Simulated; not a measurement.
The numbers below are computed, except where a source is named.
Species: the samarium ion Sm7+. Configuration: [Kr] 4d9 4f2 5s2 5p6 (not the ground configuration).

Code: a radial shooting solver on a logarithmic mesh with Libxc functionals. Model: scalar-relativistic Kohn-Sham, BLYP, spin-polarised, spherical densities, finite nucleus; open shells are filled with parallel spins first (spin-orbit coupling, left out, can overturn this in heavy ions); Fermi nuclear charge, rms radius 5.0819 fm.

Energy parts (hartree):
part                       energy
total                 -10410.0683
kinetic                11128.9173
electron-nucleus      -25080.9531
Hartree                 3772.8650
exchange-correlation    -230.8975

Orbitals (lengths in bohr, moments of r in powers of bohr; r(max) is where P^2 peaks):
| orbital | occ. | eigenvalue (hartree) | r(max) | <r^4> | <r^2> |
|---|---|---|---|---|---|
| 1s up | 1 | -1720.294 | 0.01449 | 1.317e-06 | 0.0007049 |
| 1s down | 1 | -1720.294 | 0.01449 | 1.317e-06 | 0.0007049 |
| 2s up | 1 | -285.3672 | 0.08216 | 0.0002122 | 0.01111 |
| 2s down | 1 | -285.3455 | 0.08216 | 0.0002121 | 0.01111 |
| 2p up | 3 | -255.1190 | 0.06635 | 0.0001573 | 0.008920 |
| 2p down | 3 | -255.1018 | 0.06635 | 0.0001573 | 0.008919 |
| 3s up | 1 | -66.55260 | 0.2337 | 0.008326 | 0.07428 |
| 3s down | 1 | -66.50732 | 0.2337 | 0.008309 | 0.07421 |
| 3p up | 3 | -57.09826 | 0.2291 | 0.008705 | 0.07436 |
| 3p down | 3 | -57.05199 | 0.2290 | 0.008682 | 0.07428 |
| 3d up | 5 | -44.29060 | 0.1877 | 0.007020 | 0.06274 |
| 3d down | 5 | -44.24607 | 0.1877 | 0.006996 | 0.06266 |
| 4s up | 1 | -17.08328 | 0.5360 | 0.1942 | 0.3673 |
| 4s down | 1 | -16.94762 | 0.5358 | 0.1948 | 0.3677 |
| 4p up | 3 | -13.91912 | 0.5577 | 0.2469 | 0.4093 |
| 4p down | 3 | -13.78607 | 0.5576 | 0.2483 | 0.4102 |
| 4d up | 5 | -9.47021 | 0.5768 | 0.3576 | 0.4769 |
| 4d down | 4 | -9.34204 | 0.5769 | 0.3624 | 0.4793 |
| 4f up | 2 | -4.58362 | 0.5609 | 0.7739 | 0.6342 |
| 4f down | 0 | -4.46891 | 0.5618 | 0.8156 | 0.6478 |
| 5s up | 1 | -5.23601 | 1.164 | 4.105 | 1.711 |
| 5s down | 1 | -5.19347 | 1.170 | 4.195 | 1.730 |
| 5p up | 3 | -4.28376 | 1.270 | 6.132 | 2.079 |
| 5p down | 3 | -4.25154 | 1.277 | 6.274 | 2.103 |

The highest occupied level is 5p down at -115.69 eV. The configuration is held as typed, so some empty levels lie below it. The electron density at the nucleus is 5.573e+05 e/bohr^3 (large components only). The density falls to 0.001 e/bohr^3 at r = 2.83 bohr.

Time and hardware: the calculation behind this needed 0.32 s of wall time on one thread (processor not recorded).
